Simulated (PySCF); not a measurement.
**Two-component Hartree-Fock for Cm(88+) (curium, charge +88)**

Start: [He] 2s2 2p4; 2p1/2 filled at m_j = -1/2, +1/2; 2p3/2 filled at m_j = +1/2, +3/2. Calculated with PySCF 2.14 in an even-tempered Gaussian basis (16 s from 90 bohr⁻², ratio 2.4; 14 p from 120 bohr⁻², ratio 2.4; 5 d from 390 bohr⁻², ratio 2.6; 4 f from 580 bohr⁻², ratio 2.6): generalised Hartree-Fock with the X2C-1e Hamiltonian and a Gaussian nucleus; one run each with spin-orbit coupling (SO) switched off, then screened by Boettger's factors.

| spinor shell | electrons | ε, spin-free (eV) | ε, screened SO (eV) | weight of nominal j (screened SO) | rms radius, screened SO (bohr) |
| --- | --- | --- | --- | --- | --- |
| 1s1/2 | 2 | -139696.2 | -139548.1 | 1.000 | 0.0143 |
| 2s1/2 | 2 | -34288.2 | -34244.4 | 1.000 | 0.0567 |
| 2p1/2 | 2 | -29997.7 | -33654.0 | 1.000 | 0.0471 |
| 2p3/2 | 2 | -29997.7 | -28713.5 | 1.000 | 0.0565 |

```
   quantity     spin-free   screened SO
E (hartree)  -17836.72634  -18016.52290
        M_J             2             2
       ⟨J²⟩         6.000         6.000
       ⟨L²⟩         2.000         3.373
       ⟨S²⟩         2.000         1.402
```

Each row is a mean over spinors that exchange with the open shell spreads, by up to 123.55 eV (2s1/2).

Breit and QED terms are absent; they matter most for the inner s and p1/2 levels.

Densities and radii are taken from the X2C orbitals without a picture-change correction, which distorts them close to the nucleus.

Without spin-orbit coupling the j labels of p, d and f shells carry no meaning; the spin-free column gives the mean over the occupied spinors of each nl shell.

Run times: of two timed runs behind this, the shorter took 4.7 s of wall time and the longer 11 s, on one thread of Arm Neoverse N1. The hosts were shared, so the times are rough. Work shared with other runs, such as the integrals, isn't counted.
